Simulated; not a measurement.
Series Mo(O)2X2: PBE-D4/def2-TZVP single points on relaxed structures, gas phase. Core potentials for Mo, no spin–orbit coupling. Binding counts from free atoms in the multiplicity of their measured ground term, without zero-point energy. Names give formal oxidation states. A dash marks a value that wasn't run or was left out as unsound. The structures are stationary points that may keep the symmetry of their start. Remarks come from the PBE and PBE0 runs and from stability tests at other levels; not every state was tested. HOMO above LUMO (over both spins in singlets and doublets, within one spin in higher multiplets; at PBE or PBE0), or a gap under 0.15 eV within one spin, warns that the state may not be the lowest or that an electron is smeared out.

Estimate the order by binding per atom (eV), lowest first.
A. MoO2Cl2 (MoCl2O2) (singlet)
B. MoO2(NH2)2 (MoN2O2H4) (singlet)
C. MoO2(CH2SiH3)2 (C2H10MoO2Si2) (singlet)
D. MoO2F2 (singlet)
E. MoO2Br2 (MoBr2O2) (singlet)
F. MoO2(OiPr)2 (C6H14MoO4) (singlet)
G. MoO2(OH)2 (MoO4H2) (singlet)

C (3.83), B (4.26), E (4.36), F (4.44), A (4.57), G (4.72), D (5.14).

In full:

```
                      species  atoms    state            geometry  HOMO (eV)  LUMO (eV)  gap (eV)  vertical IE (eV)  vertical triplet (eV)  binding per atom (eV)  point group (within 0.1 Å)                                                                                                                                           remarks
            MoO2Br2 (MoBr2O2)      5  singlet   B3LYP-D4/def2-SVP      -7.98      -4.57      3.42             10.76                   3.43                   4.36                         C2v  restricted SCF unstable in HF, gap within one spin near zero at PBE or PBE0 (+1 doublet), gap within one spin near zero at PBE or PBE0 (triplet)
            MoO2Cl2 (MoCl2O2)      5  singlet     PBE-D4/def2-SVP      -8.33      -4.61      3.72             11.37                   3.70                   4.57                         C2v  restricted SCF unstable in HF, gap within one spin near zero at PBE or PBE0 (+1 doublet), gap within one spin near zero at PBE or PBE0 (triplet)
                       MoO2F2      5  singlet     PBE-D4/def2-SVP      -8.40      -4.20      4.21             12.08                   4.24                   5.14                         C2v                                                                                                  spin-contaminated (⟨S²⟩ up to 0.83) (+1 doublet)
           MoO2(OH)2 (MoO4H2)      7  singlet    PBE0-D4/def2-SVP      -7.50      -2.88      4.62             10.98                   4.63                   4.72                          C2                                                                                                                                                 –
        MoO2(NH2)2 (MoN2O2H4)      9  singlet    PBE0-D4/def2-SVP      -6.29      -2.58      3.71              9.36                   4.04                   4.26                         C2v                                                                                            gap within one spin near zero at PBE or PBE0 (triplet)
        MoO2(CH3)2 (C2H6MoO2)     11  singlet  r2SCAN-D4/def2-SVP      -7.26      -3.58      3.69             10.17                   3.53                   4.27                           –                                                                                            gap within one spin near zero at PBE or PBE0 (triplet)
MoO2(CH2SiH3)2 (C2H10MoO2Si2)     17  singlet     PBE-D4/def2-SVP      -7.19      -3.61      3.59              9.55                   3.51                   3.83                           –                                                                                            gap within one spin near zero at PBE or PBE0 (triplet)
    MoO2(NMe2)2 (C4H12MoN2O2)     21  singlet     PBE-D4/def2-SVP      -5.35      -2.46      2.89              7.83                   3.17                   4.26                           –                                                                                                  spin-contaminated (⟨S²⟩ up to 0.83) (+1 doublet)
      MoO2(OiPr)2 (C6H14MoO4)     25  singlet     PBE-D4/def2-SVP      -6.90      -2.67      4.23                 –                   4.15                   4.44                          C2                                                           gap within one spin near zero at PBE or PBE0 (+1 doublet), HOMO above LUMO (+1 doublet)
      MoO2(OtBu)2 (C8H18MoO4)     31  singlet     PBE-D4/def2-SVP      -6.80      -2.60      4.21                 –                      –                   4.43                           –                                                                                         gap within one spin near zero at PBE or PBE0 (+1 doublet)
   MoO2(NHtBu)2 (C8H20MoN2O2)     33  singlet     PBE-D4/def2-SVP      -5.49      -2.58      2.91                 –                      –                   4.32                           –                                                                                            gap within one spin near zero at PBE or PBE0 (triplet)
```

The gap (eV) runs from 2.89 (MoO2(NMe2)2) to 4.62 (MoO2(OH)2). The vertical IE (eV) runs from 7.83 (MoO2(NMe2)2) to 12.08 (MoO2F2). The vertical triplet (eV) runs from 3.17 (MoO2(NMe2)2) to 4.63 (MoO2(OH)2).

Wall-clock times, where recorded: PBE0-D4/def2-TZVP single point (10 runs, 5 to 33 atoms), 1.4 to 38 s each on 2 to 4 threads, plus one NVIDIA H100 GPU for one of the runs; PBE-D4/def2-TZVP single point (29 runs, 5 to 33 atoms), 1.1 to 31 s each on 2 to 4 threads, plus one NVIDIA H100 GPU for 3 of the runs; B3LYP-D4/def2-SVP relaxation (5 atoms), 8.5 s on 4 threads; r2SCAN-D4/def2-SVP relaxation (11 atoms), 10 s on 4 threads; PBE0-D4/def2-SVP single point (31 atoms), 16 s on 4 threads; PBE-D4/def2-SVP relaxation (7 runs, 5 to 33 atoms), 4.4 to 73 s each on 2 to 4 threads, plus one NVIDIA H100 GPU for one of the runs; PBE0-D4/def2-SVP relaxation (2 runs, 7 to 9 atoms), 20 to 46 s each on 2 to 4 threads. They ran on 2 to 4 threads of various AMD EPYC, Arm Neoverse and Intel Xeon processors, plus one NVIDIA H100 GPU for 5 of the runs. Launch command of the longest: `dft run in.yaml --threads 4 --pin off --events-out ev --progress --plain --max-ram 6963MiB`. The times give a sense of scale, and aren't a controlled comparison. The hosts and some GPUs were shared with other jobs. The program was a development build.
